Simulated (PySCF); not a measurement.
BrHg (SMILES [Br][Hg]), doublet, geometry from GFN2-xTB (such geometries of metal compounds can be far from the true shape) (the spin is typed, not shown lowest) (core potentials on Hg); BHANDHLYP/def2-SVP (PySCF).

A correct input:

PySCF was given this input:
```python
from pyscf import gto, scf, dft

mol = gto.Mole()
mol.atom = '''
    Hg   -0.00000000   -0.00000000   -0.91497501
    Br    0.00000000    0.00000000    2.09137145
'''
mol.basis = 'def2-svp'
mol.ecp = {'Hg': 'def2-svp'}
mol.spin = 1
mol.verbose = 4
mol.build()

mf = dft.UKS(mol)
mf.xc = 'bhandhlyp'
mf.kernel()
```

It converges to -2727.16786 Eh.

Edit:
```diff
 mf = dft.UKS(mol)
-mf.xc = 'bhandhlyp'
+mf = mf.define_xc_('0.5*HF + 0.5*B88, LYP', xctype='GGA')
 mf.kernel()
```

Question: What does the program do after this edit?

Answer: The hybrid was given through define_xc_ with an HF term. The run ends without an error, but the exact-exchange term is dropped: -2676.31955 Eh against -2727.16786 Eh for the correct input.

Edit:
```diff
 mf = dft.UKS(mol)
-mf.xc = 'bhandhlyp'
+mf.xc = '0.5*HF + B88, LYP'
 mf.kernel()
```

Question: What happens when this is run?

Answer: The exchange weights add up to more than one. The run ends without an error, but with the wrong result: -2778.94443 Eh against -2727.16786 Eh for the correct input (-51.78 Eh). Signs: functional in use 0.5*HF + B88, LYP in place of bhandhlyp; <S^2> 0.76 in place of 0.75.
